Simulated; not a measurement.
**Reading a saddle point**

A first-order saddle point of CH$_{8}$AlNO, singlet, PBE0-D4/def2-TZVP, with one imaginary mode of 1233i cm⁻¹:

```xyz
12
angstrom
Al -0.2505 -0.2172 0.2245
H 1.1583 -1.3387 0.5215
C -0.4651 0.0065 -1.6968
O -1.4888 -0.6128 1.3289
H 1.4095 -0.4237 0.8965
N 1.0044 0.8785 1.1187
H 0.4944 0.1828 -2.1928
H -1.1147 0.8577 -1.9264
H -0.9121 -0.8755 -2.1653
H -2.2390 -1.1652 1.1235
H 1.5329 1.6134 0.6702
H 0.8706 1.0944 2.0976
```

Computed with an electronic-structure code (basis: def2-TZVPP and def2-QZVPP); correlated methods freeze the cores. Extrapolation: Hartree–Fock as exp(−7.88 √X), correlation as X^−2.97.

(1) Which contacts change along the imaginary mode, and what lies on either side? (A judgement: the text doesn't fix the answer.)

(2) Which side is lower, and how far does the saddle lie above each? (Judge from chemistry; the value comes from the calculation.)

The T1 diagnostic stays at or below 0.012.

Answers

(1) The calculation gives: The step is CH₅AlO ([CH3][AlH][OH]) + NH₃ → CH₆AlNO ([CH3][Al]([NH2])[OH]) + H₂, with the molecules in contact on both sides. Shortening one way: Al1–N6, H2–H5; lengthening the same way: Al1–H2, H5–N6.
| pair | one side (Å) | saddle (Å) | other side (Å) |
| --- | --- | --- | --- |
| Al1–N6 | 2.05 | 1.89 | 1.77 |
| H2–H5 | 2.88 | 1.02 | 0.75 |
| Al1–H2 | 1.61 | 1.83 | 2.86 |
| H5–N6 | 1.01 | 1.38 | 3.00 |

(2) The calculation gives: The side with Al1–H2, H5–N6 short is lower by 0.350 eV; the saddle lies 1.343 eV above it and 0.993 eV above the other (CCSD(T) at an estimated basis limit (MP2 extrapolated from triple and quadruple zeta, plus CCSD(T) − MP2 in triple zeta); electronic energies).

The step is the kind of exchange with an N–H group that builds nitride films in atomic layer and chemical vapour deposition.

Labels in which every atom is bracketed show which atoms are joined, not bond orders.

For scale, one of the runs: CCSD(T)/def2-TZVPP, 247 basis functions, launched by `dft run in.yaml --threads 4 --pin off --events-out ev --progress --plain --max-ram 9574MiB`. Hardware: 4 CPU threads of an AMD EPYC 9R45, shared host. Wall time 34 s; peak host memory 5.1 GiB.
